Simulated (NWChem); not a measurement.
System: AlH$_{2}$SClF$_{2}$; SMILES of its parts S.[F][Al]([F])[Cl]

```xyz
7

Al     0.6043     0.2662    -0.0132
F      1.4239     0.0890    -1.4427
F      1.4280    -0.1186     1.3754
Cl    -0.8928     1.7553     0.1283
S     -0.8305    -1.7801    -0.1929
H      0.1230    -2.7067     0.0437
H     -1.3046    -1.8120     1.0702
```
Atoms are numbered in this order, from 1.

All runs: NWChem. Structure relaxed at the B3LYP/6-31G* (spherical d) level. Atomic charges in e: unrestrained fits to the electrostatic potential beside Mulliken populations; buried atoms are poorly determined by the fit.

Problem. Estimate the computed values for B3LYP/def2-SVP. Quantities: ESP Al1; Mulliken Al1; ESP F2; Mulliken F2; ESP F3; Mulliken F3; ESP Cl4; Mulliken Cl4; ESP S5; Mulliken S5; relative RMS misfit of the potential (%).

Solution. 
- ESP Al1: 1.00
- Mulliken Al1: 0.90
- ESP F2: -0.43
- Mulliken F2: -0.40
- ESP F3: -0.47
- Mulliken F3: -0.41
- ESP Cl4: -0.35
- Mulliken Cl4: -0.33
- ESP S5: -0.14
- Mulliken S5: -0.01
- relative RMS misfit of the potential (%): 16
